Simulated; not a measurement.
Computed with an electronic-structure code on PBE0-D4/def2-TZVP structures; ΔE is electronic, products minus reactants. CCSD(T)/CBS is the MP2 limit (def2-TZVPP, def2-QZVPP) plus CCSD(T) − MP2 in def2-TZVPP, frozen cores. Each species was taken in one conformer, which may not be the lowest.

Consider the ligand exchange at the Si–N bond: `BN([SiH3])CC` + `CC1N[SiH2]1` → `CC1[SiH2]N1[SiH3]` + `BNCC`.

| species | CCSD(T)/CBS(def2) energy (Eh) |
| --- | --- |
| `BN([SiH3])CC` | -450.74134 |
| `CC1N[SiH2]1` | -424.06056 |
| `CC1[SiH2]N1[SiH3]` | -714.36635 |
| `BNCC` | -160.44809 |

Q: Work out ΔE.

A: ΔE = (-714.36635) + (-160.44809) − (-450.74134) − (-424.06056) = -0.01254 Eh = -32.9 kJ/mol.

Largest T1 diagnostic among the species: 0.012.

In def2-TZVPP, CCSD(T) changes the Hartree–Fock value by +12.6 kJ/mol (the triples alone add +2.0 kJ/mol) and MP2 changes it by +11.3 kJ/mol.

Wall times of runs on species here: CCSD(T)/def2-TZVPP single point (4 runs), 2.4 to 24 min each. They ran on 2 to 4 threads of various Arm Neoverse processors (where recorded). Some shared hosts; development build.
